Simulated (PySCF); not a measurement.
## Electron correlation in Ds⁹²⁺ (darmstadtium, charge +92)

Starting occupation: [Ar]. Calculation: PySCF 2.14, in an uncontracted even-tempered set (16 s from 15 bohr⁻², ratio 2.6; 15 p from 20 bohr⁻², ratio 2.6; 5 d from 20 bohr⁻², ratio 2.8; 3 f from 290 bohr⁻², ratio 2.8); X2C-1e with screened-nucleus spin-orbit coupling, Gaussian nucleus. Frozen: [Ne]; 8 electrons correlated; the 56 highest virtual spinors left out.

MP2 pair energies summed by pair of shells (mhartree):

```tsv
pair	energy	share (%)
3p3/2-3p3/2	-212.73	46.8
3p1/2-3p3/2	-138.19	30.4
3p1/2-3p1/2	-35.14	7.7
3p3/2-3s1/2	-32.41	7.1
3p1/2-3s1/2	-21.10	4.6
3s1/2-3s1/2	-15.21	3.3
```

Total MP2 correlation energy: -454.78 mhartree.

The virtual space was cut to 54 spinors, which keep -436.37 of the -454.78 mhartree of MP2 correlation.

| level | correlation energy (mhartree) |
| --- | --- |
| CCSD | -462.38 |
| (T) | -0.48 |
| CCSD(T) | -462.86 |

Diagnostics: T1 = 5.7e-05, largest double amplitude 0.021.

Cost of the coupled-cluster step: 12 s of wall time on 1 thread of AMD EPYC 7R13 Processor (shared host), for 8 occupied and 54 virtual spinors.

The coupled-cluster values are those of the cut space; adding the MP2 remainder, -18.41 mhartree, estimates the full space.

At this charge the one-electron X2C treatment keeps the bare 1/r₁₂, with no two-electron picture change or Breit term. The effect here is smaller than on the frozen 1s shell.
